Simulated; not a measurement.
`C[SiH](N)N` + CH₃NH₂ → `CN[SiH](C)N` + NH₃  (ligand exchange at the Si–N bond)

Calculated with an electronic-structure code (gas phase, PBE0-D4/def2-TZVP geometries, no zero-point term in ΔE). CCSD(T)/CBS is the MP2 limit (def2-TZVPP, def2-QZVPP) plus CCSD(T) − MP2 in def2-TZVPP, frozen cores. This one scheme is used for every species. DFT in def2-TZVPP. Each species was taken in one conformer, which may not be the lowest.

Is it downhill or uphill in electronic energy at CCSD(T)/CBS, and by how much? (An estimate is asked.)

The program gave: Downhill: ΔE = -0.04 eV.

What do these levels give: PBE0-D4, ωB97M-V, PBE, r2SCAN, PBE0, SCS-MP2/def2-TZVPP, CCSD/def2-TZVPP, CCSD(T)/def2-TZVPP, HF/def2-QZVPP, MP2/def2-QZVPP, HF/CBS(def2), MP2/CBS(def2)? (Best estimate.)

Computed: PBE0-D4 -0.04, ωB97M-V -0.03, PBE 0.00, r2SCAN -0.02, PBE0 0.00, SCS-MP2/def2-TZVPP -0.03, CCSD/def2-TZVPP -0.03, CCSD(T)/def2-TZVPP -0.04, HF/def2-QZVPP 0.05, MP2/def2-QZVPP -0.05, HF/CBS(def2) 0.05, MP2/CBS(def2) -0.05 eV.

Largest T1 diagnostic among the species: 0.010.

The D4 term adds −0.06 eV with B3LYP and −0.04 eV with PBE0; it sums over pairs of atoms, weighted by their polarisabilities, and B3LYP, whose exchange is more repulsive, gets the larger term. In def2-TZVPP, CCSD(T) changes the Hartree–Fock value by −0.09 eV (the triples alone add −0.01 eV) and MP2 changes it by −0.10 eV.

B3LYP here is the variant with VWN-RPA as its local correlation; programs differ in this.

Wall times of runs on species here (4 to 15 atoms): PBE0-D4/def2-TZVPP single point (4 runs), 0.46 to 3.7 s each; wB97M-V/def2-TZVPP single point (4 runs), 1.9 to 13 s each; MP2/def2-QZVPP single point (3 runs), 4.9 to 29 s each; CCSD(T)/def2-TZVPP single point (4 runs), 1.6 s to 14 min each. They ran on 2 to 4 threads of AMD EPYC 7R13 or Arm Neoverse V2 (where recorded). Some hosts were shared, and the program was a development build.
